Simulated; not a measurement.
Values are calculated unless marked as measured or tabulated.
Spin polarisation of the 7s1 shell in the radium ion Ra+. Start: [Rn] 7s(up 0.5, down 0.5); electrons of 7s are moved from spin down to spin up, other shells keep equal spins. Level of theory: scalar-relativistic Kohn-Sham, BLYP, spin-polarised, spherical densities, point nucleus (a radial shooting solver on a logarithmic mesh with Libxc functionals).

| moment (Bohr magnetons) | E - E(0) (eV) | e(7s up) (eV) | e(7s down) (eV) | 6p down minus up (eV) | 6s down minus up (eV) | 5d down minus up (eV) |
|---|---|---|---|---|---|---|
| 0 | 0.000 | -7.706 | -7.706 | 0.000 | 0.000 | 0.000 |
| 0.25 | -0.006 | -7.754 | -7.658 | 0.025 | 0.013 | 0.007 |
| 0.5 | -0.024 | -7.802 | -7.609 | 0.049 | 0.026 | 0.014 |
| 0.75 | -0.054 | -7.850 | -7.556 | 0.073 | 0.038 | 0.021 |
| 1 | -0.099 | -7.901 | -7.462 | 0.097 | 0.051 | 0.028 |

At moment 1 the spin-polarisation energy is -0.099 eV and the 7s exchange splitting 0.439 eV, that is 0.439 eV per Bohr magneton; E = -I m^2/4 would give I = 0.395 eV.

Run times: 5 timed runs behind this took 0.36 to 0.39 s of wall time each (median 0.36 s), on one thread (processor not recorded).
